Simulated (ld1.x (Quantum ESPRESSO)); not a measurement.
## francium: TM pseudisation with Wu–Cohen, scalar-relativistic reference atom.

ld1.x (Quantum ESPRESSO) 7.5 input, shortened:

```
&input
   title='Fr', zed=87., rel=1, dft='WC', iswitch=3,
   config='[Rn] 6d-2 7s1 7p0'
 /
 &inputp
   pseudotype=2, tm=.true., lloc=-1, rcloc=2.65,
   nlcc=.true., new_core_ps=.true., rcore=1.75
 /
3
7S  1  0   1.00   0.00  3.25  3.25  0.0
7P  2  1   0.00   0.00  3.60  3.60  0.0
6D  3  2  -2.00  -0.15  3.05  3.05  0.0
 &test
   configts(1)='7s1 7p0'
 /
```

All-electron outer shells of the reference configuration (Wu–Cohen, scalar-relativistic, ld1.x):

```csv
shell,level (eV),outermost node (bohr),outermost maximum (bohr)
6p,-12.25,1.01,1.93
7s,-2.11,2.12,4.58
7p,-0.55,2.80,6.92
```

Q: Does the generator finish with these settings?

A: Yes, a potential is produced and its reference levels are reproduced.

Q: Estimate the cutoffs (Ry, on a coarse ladder) from which the occupation-weighted sum of valence levels, in a spherical-Bessel basis at the reference potential, stays within 10 and 1 mRy of its value at 400 Ry.

A: 6 Ry and 8 Ry. The cutoffs count occupied waves only; the empty 7p level needs 18 Ry at the loose tolerance.

Q: Does the potential have ghost states?

A: Ghost states, extra bound levels that the all-electron valence spectrum of the same l lacks: p at -625.0 eV, s at -24.4 eV, p at -6.1 eV. A true bound ghost makes a file unfit for plane-wave use.

Q: Tests: 7s0.5 7p0; 7s0 7p1. Which has the largest error in its energy relative to the reference configuration, and how large is it?

A: 7s0 7p1, with -26 meV (all-electron minus pseudo) on +1.54 eV.

Timing: the run behind this took 1.3 s of wall time on one thread (processor not recorded).
